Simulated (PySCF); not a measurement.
Intended: F₄Zr, triplet, at a GFN2-xTB geometry (such geometries of metal compounds can be far from the true shape) (the triplet is an excited state; the ground state of this d⁰ compound is a closed-shell singlet) (all electrons, no relativity), MN15/3-21G in PySCF.

PySCF was given this input:
```python
from pyscf import gto, scf, dft

mol = gto.Mole()
mol.atom = '''
    Zr    0.00000000   -0.00000000   -0.00000000
    F     1.32167287    0.54618647   -1.30037845
    F     1.15448737   -0.89461969    1.26607166
    F    -1.37085876   -0.64975958   -1.19778199
    F    -1.10530148    0.99819279    1.23208877
'''
mol.basis = '3-21g'
mol.spin = 2
mol.verbose = 3
mol.build()

mf = dft.UKS(mol)
mf.xc = 'mn5'
mf.kernel()
```

Output, abridged:

```
Traceback (most recent call last):
  File "input.py", line 18, in <module>
    mf.kernel()
  File "<string>", line 2, in kernel
  File "site-packages/pyscf/scf/hf.py", line 2089, in scf
  File "site-packages/pyscf/dft/uks.py", line 184, in dump_flags
  File "site-packages/pyscf/dft/rks.py", line 371, in dump_flags
  File "site-packages/pyscf/dft/rks.py", line 403, in do_nlc
  File "site-packages/pyscf/dft/libxc.py", line 364, in is_nlc
  File "site-packages/pyscf/dft/libxc.py", line 1435, in _get_xc
  File "site-packages/pyscf/dft/libxc.py", line 1426, in _get_system_xc
  File "site-packages/pyscf/dft/libxc.py", line 1279, in __init__
  File "site-packages/pyscf/dft/libxc.py", line 686, in parse_xc
  File "site-packages/pyscf/dft/libxc.py", line 637, in parse_token
KeyError: "LibXCFunctional: name 'MN5' not found."
```

Diagnose this run.

The functional is misspelt as mn5. The run stops with an error: `KeyError: "LibXCFunctional: name 'MN5' not found."`. Mend: type mn15.
```diff
 mf = dft.UKS(mol)
-mf.xc = 'mn5'
+mf.xc = 'mn15'
 mf.kernel()
```
The mended run converges to -3920.89331 Eh.
